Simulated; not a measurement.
Reactions of C2H6F2Ge (`FC[CH2][GeH2][F]`).

Gas-phase electronic energies from the program, PBE0-D4/def2-TZVP geometries. CCSD(T)/CBS is the MP2 limit (def2-TZVPP, def2-QZVPP) plus CCSD(T) − MP2 in def2-TZVPP, frozen cores. This one scheme is used for every species. Functionals use def2-TZVPP. B3LYP here is the variant with VWN-RPA as its local correlation; programs differ in this. Elements past krypton have def2 core potentials. For Br, Ge, I, In, Se outer-core shells are correlated without core-valence functions, which leaves a few kJ/mol of doubt a bond. Scalar relativity is left out up to krypton. Each species was taken in one conformer, which may not be the lowest.

```json
{"reaction": "`FC[CH2][GeH2][F]` + `O[SiH3]` → `[F][GeH2][O][SiH3]` + `CCF`", "ωB97X-V (kJ/mol)": "-69", "HF/CBS(def2) (kJ/mol)": "-91", "B3LYP-D4 (kJ/mol)": "-70", "PBE-D4 (kJ/mol)": "-58", "CCSD(T)/CBS(def2) (kJ/mol)": "-65"}
{"reaction": "`FC[CH2][GeH2][F]` + `[CH3][AlH][OH]` → `[CH3][Al]([OH])[CH2]F` + `[CH3][GeH2][F]`", "ωB97X-V (kJ/mol)": "-11", "HF/CBS(def2) (kJ/mol)": "-7", "B3LYP-D4 (kJ/mol)": "-16", "PBE-D4 (kJ/mol)": "-16", "CCSD(T)/CBS(def2) (kJ/mol)": "-11"}
{"reaction": "`FC[CH2][GeH2][F]` + HBr → `FCBr` + `[CH3][GeH2][F]`", "ωB97X-V (kJ/mol)": "18", "HF/CBS(def2) (kJ/mol)": "18", "B3LYP-D4 (kJ/mol)": "14", "PBE-D4 (kJ/mol)": "12", "CCSD(T)/CBS(def2) (kJ/mol)": "21"}
{"reaction": "`FC[CH2][GeH2][F]` + SiH₄ → `[F][GeH2][SiH3]` + `CCF`", "ωB97X-V (kJ/mol)": "-21", "HF/CBS(def2) (kJ/mol)": "-22", "B3LYP-D4 (kJ/mol)": "-26", "PBE-D4 (kJ/mol)": "-32", "CCSD(T)/CBS(def2) (kJ/mol)": "-19"}
{"reaction": "`FC[CH2][GeH2][F]` + `C[SeH]` → `C[Se][GeH2][F]` + `CCF`", "ωB97X-V (kJ/mol)": "-74", "HF/CBS(def2) (kJ/mol)": "-79", "B3LYP-D4 (kJ/mol)": "-81", "PBE-D4 (kJ/mol)": "-80", "CCSD(T)/CBS(def2) (kJ/mol)": "-74"}
{"reaction": "`FC[CH2][GeH2][F]` + `CC(C)O[SiH3]` → `CC(C)[O][GeH2][F]` + `FCC[SiH3]`", "ωB97X-V (kJ/mol)": "38", "HF/CBS(def2) (kJ/mol)": "47", "B3LYP-D4 (kJ/mol)": "41", "PBE-D4 (kJ/mol)": "35", "CCSD(T)/CBS(def2) (kJ/mol)": "43"}
{"reaction": "`FC[CH2][GeH2][F]` + `N[SiH2][InH2]` → `[F][GeH2][InH2]` + `N[SiH2]CCF`", "ωB97X-V (kJ/mol)": "-32", "HF/CBS(def2) (kJ/mol)": "-38", "B3LYP-D4 (kJ/mol)": "-36", "PBE-D4 (kJ/mol)": "-31", "CCSD(T)/CBS(def2) (kJ/mol)": "-29"}
{"reaction": "`FC[CH2][GeH2][F]` + `C[SiH3]` → `FCCC[SiH3]` + `[F][GeH3]`", "ωB97X-V (kJ/mol)": "39", "HF/CBS(def2) (kJ/mol)": "36", "B3LYP-D4 (kJ/mol)": "41", "PBE-D4 (kJ/mol)": "42", "CCSD(T)/CBS(def2) (kJ/mol)": "44"}
{"reaction": "`FC[CH2][GeH2][F]` + HI → `FCCI` + `[F][GeH3]`", "ωB97X-V (kJ/mol)": "38", "HF/CBS(def2) (kJ/mol)": "33", "B3LYP-D4 (kJ/mol)": "34", "PBE-D4 (kJ/mol)": "35", "CCSD(T)/CBS(def2) (kJ/mol)": "35"}
```

Largest T1 diagnostic: 0.013, for `[F][GeH2][InH2]`.

Wall times of runs on species here (2 to 15 atoms): PBE-D4/def2-TZVPP single point (24 runs), 0.4 to 10 s each on 2 to 4 threads; B3LYP-D4/def2-TZVPP single point (24 runs), 0.4 to 25 s each on 2 to 4 threads; CCSD(T)/def2-QZVPP single point (3 runs), 2.6 to 12 s each on 2 threads; MP2/def2-QZVPP single point (20 runs), 4.3 to 41 s each on 2 to 4 threads, plus one NVIDIA H100 GPU for one of the runs; PBE0-D4/def2-TZVP relaxation (24 runs), 2 s to 2 min each on 2 to 4 threads, plus one NVIDIA H100 GPU for one of the runs; PBE0-D4/def2-TZVP vibrational analysis (20 runs), 3.5 s to 4.1 min each on 2 to 4 threads, plus one NVIDIA H100 GPU for one of the runs. They ran on various AMD EPYC, Arm Neoverse and Intel Xeon processors (where recorded). Some hosts and some GPUs were shared, and the program was a development build.
